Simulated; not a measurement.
## Reading a saddle point

A first-order saddle point of C2H8OSi, closed shell, PBE0-D4/def2-TZVP, with one imaginary mode of 1420i cm⁻¹:

```json
{"atom": "Si1", "x (Å)": "-0.6761", "y (Å)": "0.3121", "z (Å)": "0.2128"}
{"atom": "C2", "x (Å)": "0.8563", "y (Å)": "1.2529", "z (Å)": "0.7500"}
{"atom": "C3", "x (Å)": "-0.2154", "y (Å)": "-1.5119", "z (Å)": "0.3053"}
{"atom": "H4", "x (Å)": "-1.6669", "y (Å)": "0.8441", "z (Å)": "-1.0010"}
{"atom": "O5", "x (Å)": "-0.6656", "y (Å)": "0.6296", "z (Å)": "-1.6892"}
{"atom": "H6", "x (Å)": "1.7352", "y (Å)": "0.8912", "z (Å)": "0.2057"}
{"atom": "H7", "x (Å)": "0.7510", "y (Å)": "2.3247", "z (Å)": "0.5741"}
{"atom": "H8", "x (Å)": "1.0341", "y (Å)": "1.1050", "z (Å)": "1.8200"}
{"atom": "H9", "x (Å)": "0.7199", "y (Å)": "-1.6997", "z (Å)": "-0.2355"}
{"atom": "H10", "x (Å)": "-0.9963", "y (Å)": "-2.1600", "z (Å)": "-0.0989"}
{"atom": "H11", "x (Å)": "-0.0572", "y (Å)": "-1.8056", "z (Å)": "1.3480"}
{"atom": "H12", "x (Å)": "-0.8190", "y (Å)": "-0.1823", "z (Å)": "-2.1914"}
```

Basis: def2-TZVPP and def2-QZVPP; cores frozen in the correlated methods. Extrapolation: Hartree–Fock as exp(−7.88 √X), correlation as X^−2.97.

Q: Which contacts change along the imaginary mode, and what lies on either side? (Judge from chemistry; the calculation decides.)

A: The calculation gives: The step is C₂H₆Si (C[Si]C) + H₂O → C₂H₈OSi (C[SiH](C)O), with the molecules in contact on both sides. Shortening one way: Si1–H4, Si1–O5; lengthening the same way: H4–O5.
```json
{"pair": "Si1–H4", "one side (Å)": "2.54", "saddle (Å)": "1.65", "other side (Å)": "1.50"}
{"pair": "Si1–O5", "one side (Å)": "2.09", "saddle (Å)": "1.93", "other side (Å)": "1.66"}
{"pair": "H4–O5", "one side (Å)": "0.96", "saddle (Å)": "1.23", "other side (Å)": "2.58"}
```

Q: Which side is lower, and how far does the saddle lie above each? (An estimate is asked for; the value comes from the calculation.)

A: By the calculation: The side with Si1–H4, Si1–O5 short is lower by 2.902 eV; the saddle lies 3.670 eV above it and 0.768 eV above the other (CCSD(T) at an estimated basis limit (MP2 extrapolated from triple and quadruple zeta, plus CCSD(T) − MP2 in triple zeta); electronic energies).

T1 diagnostic: at most 0.014. The restricted Hartree–Fock reference is unstable towards an unrestricted one at one or more of these structures.

Losses and insertions of silylenes and their heavier kin drive the gas-phase chemistry of silicon and germanium vapour deposition.

For scale, one of the runs: CCSD(T)/def2-TZVPP, 247 basis functions, launched by `dft run in.yaml --threads 4 --pin off --events-out ev --progress --plain --max-ram 9574MiB`. Hardware: 4 CPU threads of an Intel Xeon, shared host. Wall time 2.1 min; peak host memory 5.1 GiB.
